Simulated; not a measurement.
Results of a calculation; reference values are marked as such.
At4+, 81 electrons, occupied as [Hg] 6p1 (the NIST ground configuration). Code: a radial shooting solver on a logarithmic mesh with Libxc functionals. Model: scalar-relativistic Kohn-Sham, r2SCAN, spin-polarised, spherical densities, finite nucleus; open shells are filled with parallel spins first (spin-orbit coupling, left out, can overturn this in heavy ions); meta-GGA in the generalised Kohn-Sham scheme; Fermi nuclear charge, rms radius 5.5391 fm.

Local quantities along the radius. ELF = 1/(1 + alpha^2) is the electron localisation function; alpha = (tau - tau_W)/tau_unif compares the Pauli kinetic energy density with that of the uniform gas (summed over spins). tau is taken from the large components.

```
   r/bohr * ELF (the largest magnitude, 0.999, reaches the edge; | marks zero)
 0.001065 |                                                      *
 0.001432 |                                                      *
 0.001925 |                                                      *
 0.002609 |                                                      *
 0.003508 |                                                      *
 0.004717 |                                                      *
 0.006342 |                                                     *
 0.008526 |                                                    *
  0.01146 |                                              *
  0.01541 |                              *
  0.02072 |                  *
  0.02786 |                       *
  0.03776 |                                     *
  0.05076 |                                       *
  0.06825 |                         *
  0.09176 |                    *
   0.1234 |                                   *
   0.1659 |                                  *
    0.223 |               *
   0.2998 |                                *
   0.4031 |                                     *
   0.5463 |                   *
   0.7345 |                         *
   0.9875 |                                    *
    1.328 |                          *
    1.785 |                    *
      2.4 |                         *
    3.226 |             *
    4.338 |*
    5.832 *
```

On this mesh the ELF has minima near r = 0.021, 0.079, 0.22, 0.63, 1.8 bohr, which separate the shells, and maxima near 0.044 (0.74), 0.14 (0.71), 0.35 (0.71), 0.99 (0.67), 2.4 (0.47).

Timing: the calculation behind this took 0.26 s of wall time on one thread (processor not recorded).
